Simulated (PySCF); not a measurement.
C6H15Al, SMILES C[CH2][Al]([CH2]C)[CH2]C. Atoms are numbered in the order given.

```xyz
22

Al     0.2646    -0.0362     0.2071
C      1.5653     0.8919    -0.9513
C      1.1775     1.2451    -2.3865
H      2.4886     0.2805    -0.9427
H      1.8606     1.8093    -0.4032
H      0.2961     1.9046    -2.4235
H      0.9212     0.3492    -2.9752
H      1.9881     1.7613    -2.9283
C     -1.6344    -0.3365    -0.2354
C     -2.2265     0.2700    -1.5061
H     -2.2136    -0.0117     0.6514
H     -1.7726    -1.4366    -0.2384
H     -1.7045    -0.0802    -2.4107
H     -2.1514     1.3695    -1.5092
H     -3.2939     0.0228    -1.6352
C      0.9242    -0.7219     1.9367
C     -0.1140    -1.3030     2.8965
H      1.4943     0.0886     2.4305
H      1.6976    -1.4820     1.7084
H     -0.6700    -2.1393     2.4418
H     -0.8668    -0.5528     3.1895
H      0.3340    -1.6859     3.8290
```
Charge 0, spin multiplicity 1.

Geometry optimised at PBE0-D3(BJ)/def2-SVP. The isomer is the one that the SMILES or the coordinates give; other isomers of the formula were not compared. The values are those of a single conformer.

Method: r2SCAN/def2-SVP (PySCF).

ESP charges are fitted to the potential on shells at 1.4 to 2.0 van der Waals radii. Atomic charges (e):

| atom | Mulliken | Löwdin | ESP fit | IAO | meta-Löwdin |
|---|---|---|---|---|---|
| Al1 | 0.84 | [?] | 0.53 | 1.05 | 0.84 |
| C2 | -0.44 | [?] | -0.17 | -0.61 | -0.47 |
| C3 | -0.04 | -0.07 | -0.11 | -0.38 | -0.27 |
| H4 | 0.06 | [?] | 0.00 | 0.14 | 0.10 |
| H5 | 0.06 | [?] | 0.02 | 0.14 | 0.10 |
| H6 | 0.03 | 0.02 | 0.02 | 0.12 | 0.09 |
| H7 | 0.03 | 0.02 | 0.02 | 0.12 | 0.09 |
| H8 | 0.03 | 0.02 | 0.03 | 0.13 | 0.09 |
| C9 | -0.45 | [?] | 0.05 | -0.61 | -0.47 |
| C10 | -0.03 | -0.07 | -0.40 | -0.38 | -0.27 |
| H11 | 0.06 | [?] | -0.03 | 0.14 | 0.10 |
| H12 | 0.06 | [?] | -0.02 | 0.14 | 0.10 |
| H13 | 0.03 | 0.02 | 0.08 | 0.12 | 0.09 |
| H14 | 0.03 | 0.02 | 0.09 | 0.12 | 0.09 |
| H15 | 0.03 | 0.02 | 0.09 | 0.13 | 0.09 |
| C16 | -0.45 | [?] | -0.21 | -0.61 | -0.47 |
| C17 | -0.04 | -0.07 | -0.05 | -0.38 | -0.27 |
| H18 | 0.06 | [?] | 0.01 | 0.13 | 0.10 |
| H19 | 0.05 | [?] | 0.02 | 0.13 | 0.10 |
| H20 | 0.03 | 0.02 | -0.01 | 0.12 | 0.09 |
| H21 | 0.03 | 0.02 | 0.01 | 0.12 | 0.09 |
| H22 | 0.03 | 0.02 | 0.02 | 0.13 | 0.09 |

Q: Fill in the missing entries. (The exact figures need the calculation; the answer reports its results.)

A: 
- Al1, Löwdin: 0.67
- C2, Löwdin: -0.29
- H4, Löwdin: 0.04
- H5, Löwdin: 0.04
- C9, Löwdin: -0.29
- H11, Löwdin: 0.04
- H12, Löwdin: 0.04
- C16, Löwdin: -0.29
- H18, Löwdin: 0.03
- H19, Löwdin: 0.04
